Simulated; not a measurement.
Species: GePH4, charge 0, doublet. GePH4 (SMILES [PH][GeH3], doublet).
B3LYP-D3(BJ)/def2-TZVP minimum from the program:
```
Ge
H 1 1.5380
H 1 1.5411 2 109.06
H 1 1.5411 2 109.06 3 -118.47
P 1 2.3335 2 108.96 4 -120.76
H 5 1.4245 1 91.98 2 180.00
```
Charge 0, spin multiplicity 2.

Total energies in hartree. Radicals and triplets start from unrestricted determinants; spin-orbit coupling is neglected. Correlated methods leave the cores frozen (noble-gas shells, and filled d and f shells in the p block). No relativity. Where a partner has so few electrons that a lower coupled-cluster level is exact, that level stands in.

| species | HF/def2-TZVPP | CCSD(T)/def2-TZVPP | HF/def2-QZVPP | CCSD(T)/def2-QZVPP | CCSDT(Q)/def2-TZVPP |
|---|---|---|---|---|---|
| 1: GePH4 (SMILES [PH][GeH3], doublet) | -2418.42168 | -2418.73159 | -2418.47387 | -2418.79992 | -2418.73359 |
| 2: Ge (triplet) | -2075.32100 | -2075.38759 | -2075.36298 | -2075.43218 | -2075.38813 |
| 3: P (quartet) | -340.70986 | -340.81484 | -340.71904 | -340.82905 | -340.81575 |
| 4: H (doublet) | -0.49981 | -0.49981 | -0.49998 | -0.49998 | -0.49981 |

Work out the atomisation energy (electronic, to ground-state atoms) in kcal/mol: take Hartree-Fock from def2-QZVPP, extrapolate the CCSD(T) correlation energy as X^-3 (X = 3, 4), and add CCSDT(Q) - CCSD(T) in def2-TZVPP. 1 hartree = 627.51 kcal/mol.


Species 1: correlation (64·(-0.32605) - 27·(-0.30991))/37 = -0.33783; step -0.00200; E1 = -2418.47387 + (-0.33783) + (-0.00200) = -2418.81370
Species 2: correlation (64·(-0.06920) - 27·(-0.06659))/37 = -0.07110; step -0.00054; E2 = -2075.36298 + (-0.07110) + (-0.00054) = -2075.43462
Species 3: correlation (64·(-0.11001) - 27·(-0.10498))/37 = -0.11368; step -0.00091; E3 = -340.71904 + (-0.11368) + (-0.00091) = -340.83363
Species 4: correlation (64·(0.00000) - 27·(0.00000))/37 = 0.00000; step +0.00000; E4 = -0.49998 + (0.00000) + (+0.00000) = -0.49998
-1·E1 +1·E2 +1·E3 +4·E4 = 0.54553 hartree = 342.3 kcal/mol.
